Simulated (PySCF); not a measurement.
Screening by computed properties: pick the candidate that meets the target.

Each SMILES stands for a single optimised conformer of the isolated species, non-relativistic unless stated. Electronic properties by PySCF.

Dipoles, sizes and rotational constants follow the conformer. The torsions of the flexible species, by atom-mapped SMILES:
- `[CH3:1][CH:2]([CH3:3])[C:4]([F:5])[F:6]`: C1–C2–C4–F5 66°
- `[CH2:1][CH2:2][C@H:3]([F:4])[CH2:5][F:6]`: C1–C2–C3–F4 -172°, C2–C3–C5–F6 -154°
- `[CH3:1][O:2][C:3]1[CH2:4][O:5][CH2:6][O:7]1`: C1–O2–C3–C4 163°
- `[CH:1]#[C:2]/[CH:3]=[N:4]\[CH:5]=[C:6]\[C:7]#[N:8]`: C3–N4–C5–C6 167°

Task: Wanted: smallest rotational constant between 1 GHz and 1.5 GHz (GFN2-xTB) and isotropic g value above 2.0031 (unrestricted B3LYP/pcH-1, mean-field spin–orbit), at GFN2-xTB geometries. Which candidate meets both?
A. `F[C@H](CF)C[CH2]` [radical]
B. `C#C/C=N\C=[C]\C#N` [radical]
C. `CC(C)[C](F)F` [radical]
D. `C[C@@]12[CH-][CH][C@@H]1C=C2Cl` [radical]
E. `CO[C]1COCO1` [radical]
F. `C=C1[C](C#N)[C@@H]1C#N` [radical]
G. `Cl[C+]1[CH]O[SiH2]OC1` [radical]

Result: D. Computed values:
```
                                 species  smallest rotational constant  isotropic g value
             C#C/C=N\C=[C]\C#N [radical]                     0.749 GHz            2.00257
         Cl[C+]1[CH]O[SiH2]OC1 [radical]                     0.940 GHz            2.00924
        C=C1[C](C#N)[C@@H]1C#N [radical]                     1.119 GHz            2.00296
C[C@@]12[CH-][CH][C@@H]1C=C2Cl [radical]                     1.284 GHz            2.00403
                   CO[C]1COCO1 [radical]                     1.669 GHz            2.00324
              F[C@H](CF)C[CH2] [radical]                     1.793 GHz            2.00273
                  CC(C)[C](F)F [radical]                     2.306 GHz            2.00375
```

Cost: 7 timed runs behind this (inputs of 11 to 15 atoms) needed 28 s to 1.7 min of wall time each (median 45 s), on one thread of Arm Neoverse V1 or Arm Neoverse V2. The hosts were shared with other jobs, which can slow a run.
